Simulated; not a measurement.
Results at the PBE0-D4/def2-TZVP geometry: size of the dipole moment (PBE/def2-TZVPP) 1.11 D; LUMO energy (PBE/def2-TZVPP) -1.53 eV; HOMO energy (PBE/def2-TZVPP) -6.47 eV.

Each molecule was computed in one conformer, which needn't be the lowest.

Question: Which molecule gave them?
A. `[SiH3]C/C=C/Cl`
B. `O[SiH]([SiH3])[GeH3]`
C. `FB[CH2][GeH3]`
D. `BC(C)B[SiH3]`

Answer: B. The others give `BC(C)B[SiH3]`: 1.45, -3.00, -6.75; `[SiH3]C/C=C/Cl`: 1.63, -1.19, -5.87; `FB[CH2][GeH3]`: 1.40, -1.66, -7.31.

Wall-clock time of a run on species here: PBE0-D4/def2-TZVP vibrational analysis, 2.4 min. It ran on 4 threads of virtual AMD Turin. Shared host; development build.
